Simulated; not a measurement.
All-electron atom: neutral plutonium in [Hg] 5f7 6p5 7s2 (not the ground configuration). Method: Dirac Kohn-Sham, PBE, spin-unpolarised, spherical densities, point nucleus; open shells are shared between the two j in proportion to 2j + 1; computed with a radial shooting solver on a logarithmic mesh with Libxc functionals.

X-ray form factor f0, the Fourier transform of the density (f0(0) = 94):

sin(theta)/lambda (1/angstrom),f0 (electrons)
0.05,92.313
0.1,88.413
0.15,83.871
0.2,79.262
0.25,74.748
0.3,70.456
0.4,62.855
0.5,56.561
0.6,51.281
0.8,42.857
1,36.463
1.25,30.256
1.5,25.280
2,18.336

The run behind this needed 0.58 s (wall time) on one thread (processor not recorded).
